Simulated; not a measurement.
C$_{5}$HF$_{7}$O$_{2}$Zn, SMILES `[F][Zn-]1[O]C(C(F)(F)F)=CC(C(F)(F)F)=[O+]1`. Total charge 0; spin multiplicity 1. All single points use the PBE0-D4/def2-TZVP geometry.

```xyz
16

F     3.025   -3.030   -0.963
Zn    1.812   -1.815   -0.577
O     0.709   -1.498    0.986
C    -0.119   -0.557    1.078
C    -0.860   -0.537    2.426
F    -1.516   -1.681    2.596
F    -1.737    0.461    2.507
F     0.016   -0.402    3.417
C    -0.418    0.418    0.133
C     0.210    0.465   -1.107
C    -0.180    1.579   -2.095
F    -1.115    2.389   -1.602
F    -0.647    1.040   -3.217
F     0.890    2.311   -2.391
O     1.092   -0.306   -1.560
H    -1.161    1.162    0.369
```

Question: What is the dipole moment at B3LYP/def2-TZVPP? (An estimate is asked.)

Answer: Computed: 3.13 D, with components (-2.16, 2.16, 0.69) D in this frame, pointing from negative to positive charge.

Question: And with PBE, r2SCAN, ωB97M-V? (Estimate.)

Answer: the program gave: PBE 2.95 D, r2SCAN 3.06 D, ωB97M-V 3.15 D.

Question: Give the Mulliken charges with B3LYP, ωB97M-V, r2SCAN in def2-TZVPP. (An estimate is asked.)

Answer: Computed: 
```
atom  B3LYP  ωB97M-V  r2SCAN
  F1  -0.51    -0.51   -0.50
 Zn2   0.78     0.80    0.77
  O3  -0.38    -0.41   -0.41
  C4   0.27     0.28    0.33
  C5   0.53     0.49    0.50
  F6  -0.16    -0.14   -0.15
  F7  -0.17    -0.15   -0.16
  F8  -0.16    -0.14   -0.15
  C9  -0.30    -0.29   -0.31
 C10   0.27     0.28    0.33
 C11   0.53     0.49    0.50
 F12  -0.17    -0.15   -0.16
 F13  -0.16    -0.14   -0.15
 F14  -0.16    -0.14   -0.15
 O15  -0.38    -0.41   -0.41
 H16   0.15     0.14    0.13
```

B3LYP here is the variant with VWN-RPA as its local correlation; programs differ in this.

Wall-clock times of runs on this molecule (16 atoms): PBE0-D4/def2-TZVPP single point, 3 s; B97M-V/def2-TZVPP single point, 4.9 s; wB97M-V/def2-TZVPP single point, 5.5 s; PBE0-D4/def2-TZVP relaxation, 77 s; PBE0-D4/def2-TZVP vibrational analysis, 2.5 min. They ran on one NVIDIA H100 GPU, with 11 threads (processor not recorded). The program was a development build.
